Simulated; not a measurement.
Starting geometry of a relaxation: C3H10Si (intended: SMILES CC[SiH2]C), positions of C2 and Si3 exchanged.

```xyz
14

C      1.5693     0.5386    -0.6602
C     -0.5361    -0.8648     0.5662
Si     0.9766     0.2337     0.7094
C     -1.8995     0.0289    -0.3449
H      2.4772     1.1660    -0.5385
H      0.8385     1.0949    -1.2844
H      1.8559    -0.4024    -1.1765
H      1.7346    -0.2853     1.3328
H      0.6882     1.1811     1.2114
H     -0.1860    -2.0969    -0.1557
H     -1.0074    -1.2094     1.9154
H     -2.1311     0.9798     0.1774
H     -2.8059    -0.6100    -0.3693
H     -1.5744     0.2456    -1.3829
```
Charge 0, spin multiplicity 1.

Q: Does this structure survive relaxation with B3LYP (VWN5)/def2-TZVP, restricted, and what comes out?

A: After 11 energy evaluations the energy has fallen by 232.9 kcal/mol and it is the intended molecule with like atoms exchanged. Against the start: Newly counted as bonds: C2–C4 (1.87 → 1.54 Å), C2–H10 (1.47 → 1.10 Å), C2–H11 (1.47 → 1.10 Å). The end point (C1): minimum.

Final geometry:
Distances (Å): C1–Si3 1.881, C1–H5 1.092, C1–H6 1.092, C1–H7 1.093, C2–Si3 1.887, C2–C4 1.536, C2–H10 1.096, C2–H11 1.095, Si3–H8 1.488, Si3–H9 1.489, C4–H12 1.093, C4–H13 1.093, C4–H14 1.093; angles (°): Si3–C1–H5 110.7, Si3–C1–H6 111.5, Si3–C1–H7 111.1, H5–C1–H6 107.7, H5–C1–H7 107.8, H6–C1–H7 107.9, Si3–C2–C4 115.0, Si3–C2–H10 108.2, Si3–C2–H11 107.6, C4–C2–H10 110.0, C4–C2–H11 109.9, H10–C2–H11 105.7, C1–Si3–C2 112.5, C1–Si3–H8 109.3, C1–Si3–H9 109.2, C2–Si3–H8 109.0, C2–Si3–H9 109.2, H8–Si3–H9 107.6, C2–C4–H12 111.4, C2–C4–H13 111.5, C2–C4–H14 111.7, H12–C4–H13 107.4, H12–C4–H14 107.4, H13–C4–H14 107.2.

Bonds are judged by distance (1.2 times the sum of covalent radii, 1.32 for bridging hydrogen, 1.5 where pieces are held stiffly; atoms across a flat four-ring of two O, N, S or halogen bridges, and doubly bridged s-block atoms, are not joined).
